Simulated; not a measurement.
Problem. The mean radii <r> (bohr) of the occupied orbitals of an atom or ion are listed with their occupations. Method: Dirac Kohn-Sham, PBE, spin-unpolarised, spherical densities, finite nucleus; Fermi nuclear charge, rms radius of each element as measured or else 0.836 A^(1/3) + 0.57 fm; computed with a radial shooting solver on a logarithmic mesh with Libxc functionals.

orbital  occ.      <r>
1s1/2       2  0.01162
2s1/2       2  0.04784
2p1/2       2  0.03804
2p3/2       4  0.04974
3s1/2       2   0.1253
3p1/2       2   0.1169
3p3/2       4   0.1377
3d3/2       4   0.1180
3d5/2       6   0.1240
4s1/2       2   0.2700
4p1/2       2   0.2666
4p3/2       4   0.3060
4d3/2       4   0.2991
4d5/2       6   0.3103
4f5/2       6   0.2921
4f7/2       8   0.2974
5s1/2       2   0.5464
5p1/2       2   0.5612
5p3/2       4   0.6439
5d3/2       4   0.7009
5d5/2       6   0.7290
6s1/2       2    1.209
6p1/2       2    1.346
6p3/2       4    1.634
5f5/2       6    1.030
5f7/2       8    1.072

Name the element and its charge. Open shells, if any, fill j = l - 1/2 first.

Solution. Z = 102, nobelium, charge +2: No2+ in [Rn] 5f14. The 1s radius gives Z: for a bare nucleus <r> = (2 gamma + 1)/(2Z) with gamma = sqrt(1 - (Z/c)^2), 0.01145 bohr for Z = 102, and screening makes it slightly larger (0.01162 here). The occupations add up to 100, and the charge is Z minus that.

Time and hardware: the calculation behind this took 0.22 s of wall time on one thread (processor not recorded).
